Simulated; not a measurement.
`BN([SiH3])[SiH2]C` + `[OH][SbH2]` → `[SiH3][O][SbH2]` + `BN[SiH2]C`  (ligand exchange at the Si–N bond)

Gas-phase electronic energies from the program, PBE0-D4/def2-TZVP geometries. CBS: MP2 limit from def2 TZ/QZ plus the TZ coupled-cluster correction, frozen cores. This one scheme is used for every species. DFT in def2-TZVPP. def2 core potentials past Kr. For Sb outer-core shells are correlated without core-valence functions, which leaves a few kJ/mol of doubt a bond. Each species was taken in one conformer, which may not be the lowest.

`BN([SiH3])[SiH2]C`:

```xyz
15

B     0.000   -1.429   -1.201
N     0.214   -0.122   -0.725
Si   -0.018    1.288   -1.733
Si    0.719    0.072    0.951
C    -0.662   -0.343    2.125
H     0.184   -2.360   -0.462
H    -0.361   -1.617   -2.329
H     1.276    1.986   -1.952
H    -0.591    0.861   -3.031
H    -0.941    2.237   -1.055
H     1.904   -0.786    1.205
H     1.118    1.500    1.103
H    -1.528    0.299    1.947
H    -0.973   -1.382    1.998
H    -0.342   -0.206    3.160
```

`[OH][SbH2]`:

Z-matrix (Å, degrees):
```
Sb
O 1 1.974
H 1 1.713 2 94.3
H 1 1.713 2 94.3 3 90.9
H 2 0.960 1 109.6 3 134.5
```

`[SiH3][O][SbH2]`:

Cartesian coordinates in Å:
```
Si 0.050 -1.364 0.341
O 0.307 0.099 -0.338
Sb -0.259 1.914 0.157
H -1.019 -2.101 -0.384
H -0.368 -1.223 1.767
H 1.307 -2.154 0.283
H 1.126 2.646 -0.537
H -1.143 2.183 -1.289
```

`BN[SiH2]C`:

Z-matrix (Å, degrees):
```
Si
N 1 1.750
C 1 1.864 2 111.8
H 1 1.489 2 108.3 3 -120.2
H 1 1.483 2 106.7 3 121.6
B 2 1.397 1 126.8 3 -107.1
H 2 1.011 1 116.6 3 72.0
H 3 1.093 1 110.5 2 -178.9
H 3 1.092 1 110.8 2 61.1
H 3 1.093 1 111.1 2 -59.1
H 6 1.199 2 119.8 1 179.0
H 6 1.198 2 119.0 1 -0.9
```

CCSD(T)/CBS gives -55.8 kJ/mol.

**Question.** Another level gave -59.8 kJ/mol. Which?
A. RPA@PBE/def2-TZVPP
B. SCS-MP2/def2-TZVPP
C. BHLYP/def2-TZVPP
D. PBE-D4/def2-TZVPP

**Answer.** B. SCS-MP2/def2-TZVPP -59.8, PBE-D4 -50.2, RPA@PBE/def2-TZVPP -55.8, BHLYP -69.3 kJ/mol.

Largest T1 diagnostic among the species: 0.014.

At CCSD(T), def2-SVP lies −4.7 kJ/mol from the extrapolated value and def2-TZVPP −0.6 kJ/mol. Leaving LDA and LC-ωPBE aside and taking each functional with its dispersion term where it has one, the values, not all of them listed here, spread over 17.7 kJ/mol, from BHLYP-D4 to revPBE-D4. LDA lies +4.8 kJ/mol from PBE without D4. In def2-TZVPP, CCSD(T) changes the Hartree–Fock value by +19.8 kJ/mol (the triples alone add +3.1 kJ/mol) and MP2 changes it by +20.3 kJ/mol.

CCSD(T)/CBS has its own doubt, a few kJ/mol and more with outer-core shells, so smaller differences from it don't rank the levels.

Wall-clock times of runs on species here (5 to 15 atoms): revPBE-D4/def2-TZVPP single point (4 runs), 1 to 4.3 s each on 2 threads, plus one NVIDIA H100 GPU for one of the runs; BHLYP-D4/def2-TZVPP single point (4 runs), 1.2 to 4.3 s each on 2 threads, plus one NVIDIA H100 GPU for one of the runs; CCSD(T)/def2-SVP single point (4 runs), 0.9 to 13 s each on 2 threads; PBE0-D4/def2-TZVP vibrational analysis (4 runs), 27 s to 3.8 min each on 2 threads, plus one NVIDIA H100 GPU for one of the runs. They ran on various AMD EPYC and Arm Neoverse processors (where recorded). Some hosts and some GPUs were shared with other jobs. The program was a development build.
